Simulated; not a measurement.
Reactions of CH3FGaI, SMILES `F[CH2][GaH][I]`.

Gas-phase electronic energies from the program, PBE0-D4/def2-TZVP geometries. CBS: MP2 limit from def2 TZ/QZ plus the TZ coupled-cluster correction, frozen cores. This one scheme is used for every species. Functionals use def2-TZVPP. B3LYP here is the variant with VWN-RPA as its local correlation; programs differ in this. Elements past krypton have def2 core potentials. For Ga, I, Sn outer-core shells are correlated without core-valence functions, which leaves a few kJ/mol of doubt a bond. Scalar relativity is left out up to krypton. One conformer a species, not always the lowest.

| reaction | CCSD(T)/CBS(def2) (kcal/mol) |
| --- | --- |
| `F[CH2][GaH][I]` + CH₄ → `[CH3][GaH][CH2]F` + HI | 38.1 |
| `F[CH2][GaH][I]` + `[SiH3]Cl` → `F[CH2][GaH][SiH2]Cl` + HI | 32.1 |
| `F[CH2][GaH][I]` + `F[SiH2]C1CO1` → `[I][GaH][CH]1CO1` + `FC[SiH2]F` | 0.7 |
| `F[CH2][GaH][I]` + `[SiH3]C1C=C1` → `F[CH2][GaH][SiH3]` + `IC1C=C1` | ? |
| `F[CH2][GaH][I]` + `[SiH3][SiH2]I` → `[I][GaH][I]` + `FC[SiH2][SiH3]` | ? |
| `F[CH2][GaH][I]` + `C[B](F)[SnH3]` → `F[CH2][GaH][SnH3]` + `CB(F)I` | 1.4 |
| `F[CH2][GaH][I]` + CH₃NH₂ → `C[NH][GaH][CH2]F` + HI | 21.3 |

(1) Fill in the missing values. (Best estimate.)

Largest T1 diagnostic: 0.014, for `C[B](F)[SnH3]`.

Results:

(1) The calculation gave: `F[CH2][GaH][I]` + `[SiH3]C1C=C1` → `F[CH2][GaH][SiH3]` + `IC1C=C1`: +34.7 kcal/mol; `F[CH2][GaH][I]` + `[SiH3][SiH2]I` → `[I][GaH][I]` + `FC[SiH2][SiH3]`: -11.2 kcal/mol.

Wall times of runs on species here (2 to 12 atoms): PBE0-D4/def2-TZVPP single point (20 runs), 0.25 to 7 s each; PBE0-D4/def2-TZVP vibrational analysis (16 runs), 1.7 s to 5.5 min each. They ran on 2 to 4 threads of various Arm Neoverse and Intel Xeon processors (where recorded). Some hosts were shared, and the program was a development build.
